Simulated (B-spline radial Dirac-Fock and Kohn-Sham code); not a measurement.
**M3 emission of Md²⁺**

System: the Md²⁺ ion, [Rn] 5f13, inside a Watson sphere of charge -2 and radius 3 Å (a model of the Madelung potential; inside it an electron's potential energy is raised by 9.6 eV).

The run's input, task.json:

```json
{"items": [{
  "Z": 101,
  "q": 2,
  "cfg": [[1, 0, 2], [2, 0, 2], [2, 1, 6], [3, 0, 2], [3, 1, 6], [3, 2, 10], [4, 0, 2], [4, 1, 6], [4, 2, 10], [4, 3, 14], [5, 0, 2], [5, 1, 6], [5, 2, 10], [5, 3, 13], [6, 0, 2], [6, 1, 6]],
  "A": 258,
  "rrms": 5.8921,
  "watson": [-2, 3.0],
  "do": ["binding", "quiet", "decay"],
  "holes": ["K", "L1", "L2", "L3", "M1", "M2", "M3", "M4", "M5", "N1", "N2", "N3", "N4", "N5", "N6", "N7"]
}]}
```

Launch: `python xray_run.py task.json out`

Level of theory: one-electron (LDA, Dirac) transition rates at Dirac-Fock energies; a radial finite-basis atomic code.

```tsv
line	multipole	energy (eV)	rate (s⁻¹)	share (%)
M3-M4	E1	670.9	2.96e+11	0.0796
M3-M5	E1	943.7	8.04e+12	2.16
M3-N1	E1	3532.6	6.00e+13	16.1
M3-N2	E2	3736.3	2.27e+11	0.0610
M3-N3	E2	4133.9	1.96e+11	0.0525
M3-N4	E1	4452.7	2.70e+13	7.26
M3-N5	E1	4522.9	1.97e+14	53.0
M3-N6	E2	–	6.00e+11	0.161
M3-N7	E2	–	3.57e+12	0.960
M3-O1	E1	5087.2	1.61e+13	4.33
M3-O3	E2	5274.9	5.93e+10	0.0159
M3-O4	E1	5401.9	6.51e+12	1.75
M3-O5	E1	5417.1	4.87e+13	13.1
M3-P1	E1	5496.5	3.20e+12	0.860
M3-O7	E2	5559.1	2.99e+11	0.0804
```

The listed lines hold 100.0 % of the radiative rate. A dash stands for an energy that rests on an unreliable hole state. The radiative width is 0.245 eV in the length form and 0.244 eV in the velocity form; the two differ because the transition energies are not eigenvalue differences of the potential that gave the orbitals.

Values without a named source are computed, but for edge energies of neutral atoms, which are taken from tables.
